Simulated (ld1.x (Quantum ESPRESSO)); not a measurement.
# PBE RRKJ dataset for manganese (Mn), scalar-relativistic all-electron reference.

ld1.x (Quantum ESPRESSO) 7.5 was run on this input:

```
&input
   title='Mn', zed=25., rel=1, dft='PBE', iswitch=3,
   config='[Ar] 3d5 4s2 4p0',
   nld=3, rlderiv=2.55, eminld=-2.0, emaxld=5.0, deld=0.02
 /
 &inputp
   pseudotype=2, tm=.false., rho0=0.001, lloc=2,
   nlcc=.true., new_core_ps=.true., rcore=1.50,
   file_pseudopw='Mn.UPF', file_wfcaegen='ae.wfc', file_wfcncgen='nc.wfc', file_beta='beta', file_chi='chi'
 /
3
4S  1  0   2.00   0.00  2.00  2.00  0.0
4P  2  1   0.00   0.00  2.35  2.35  0.0
3D  3  2   5.00   0.00  1.70  1.70  0.0
 &test
   configts(1)='3d5 4s2 4p0'
 /
```

Command:

```bash
ld1.x < Mn.in > Mn.out
```

Output (shortened: banner, matrices, multipoles, cross overlaps and the repeated all-electron block are left out):

```
[... start of the log left out ...]
     Exc  =    -103.846416 Ry,     -51.923208 Ha,   -1412.902472 eV

     normalization and overlap integrals

     s(1S/1S) =  1.000000  <r> =   0.0609  <r2> =    0.0050  r(max) =   0.0400
     s(2S/2S) =  1.000000  <r> =   0.2794  <r2> =    0.0922  r(max) =   0.2331
     s(2P/2P) =  1.000000  <r> =   0.2471  <r2> =    0.0751  r(max) =   0.1885
     s(3S/3S) =  1.000000  <r> =   0.8515  <r2> =    0.8370  r(max) =   0.7361
     s(3P/3P) =  1.000000  <r> =   0.9042  <r2> =    0.9647  r(max) =   0.7547
     s(3D/3D) =  1.000000  <r> =   1.2233  <r2> =    2.0288  r(max) =   0.7642
     s(4S/4S) =  1.000000  <r> =   3.0940  <r2> =   11.1372  r(max) =   2.5058
     s(4P/4P) =  1.000000  <r> =   4.5354  <r2> =   24.7127  r(max) =   3.4251

     ------------------------ End of All-electron run ------------------------

     --------------------- Generating NC pseudopotential ---------------------

      Generating local pot.: lloc=2, matching radius rcloc =   1.7000

      Computing core charge for nlcc:

       r > 1.50 : true rho core
      Core charge pseudized with two Bessel functions
      Integrated core pseudo-charge :   7.12
     Message from routine compute phi:
     negative determinant

      ld=   0.452059 f2ae  0.629378 faenor  0.158312
           0        1188        1187   100.09544443360900

 %%%%%%%%%%%%%%%%%%%%%%%%%%%%%%%%%%%%%%%%%%%%%%%%%%%%%%%%%%%%%%%%%%%%%%%%%%%%%%
     Error in routine compute_chi (1):
     n is too large
 %%%%%%%%%%%%%%%%%%%%%%%%%%%%%%%%%%%%%%%%%%%%%%%%%%%%%%%%%%%%%%%%%%%%%%%%%%%%%%

     stopping ...
```

The run stopped because the Bessel-function wave could not be built (negative determinant in compute_phi), and the routine for χ then failed on it.

The run took about 0.09 s on one core of a shared server CPU.
